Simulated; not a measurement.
Values are calculated unless marked as measured or tabulated.
Problem. The mean radii <r> (bohr) of the occupied orbitals of an atom or ion are listed with their occupations. Code: a radial shooting solver on a logarithmic mesh with Libxc functionals. Model: scalar-relativistic Kohn-Sham, LB94 model potential, spin-polarised, spherical densities, finite nucleus; Fermi nuclear charge, rms radius of each element as measured or else 0.836 A^(1/3) + 0.57 fm.

| orbital | occ. | <r> |
|---|---|---|
| 1s down | 1 | 0.01218 |
| 1s up | 1 | 0.01218 |
| 2s down | 1 | 0.05105 |
| 2s up | 1 | 0.05105 |
| 2p down | 3 | 0.04862 |
| 2p up | 3 | 0.04862 |
| 3s up | 1 | 0.1317 |
| 3s down | 1 | 0.1316 |
| 3p up | 3 | 0.1374 |
| 3p down | 3 | 0.1373 |
| 3d up | 5 | 0.1254 |
| 3d down | 5 | 0.1253 |
| 4s up | 1 | 0.2778 |
| 4s down | 1 | 0.2779 |
| 4p up | 3 | 0.2994 |
| 4p down | 3 | 0.2997 |
| 4d up | 5 | 0.3044 |
| 4d down | 5 | 0.3047 |
| 4f up | 7 | 0.2859 |
| 4f down | 3 | 0.2861 |

Name the element and its charge. Open shells, if any, are filled with parallel spins first.

Solution. Z = 99, einsteinium, charge +43: Es43+ in [Kr] 4d10 4f10. The 1s radius gives Z: for a bare nucleus <r> = (2 gamma + 1)/(2Z) with gamma = sqrt(1 - (Z/c)^2), 0.01203 bohr for Z = 99, and screening makes it slightly larger (0.01218 here). The occupations add up to 56, and the charge is Z minus that.

The calculation behind this took 0.28 s on one thread (processor not recorded).
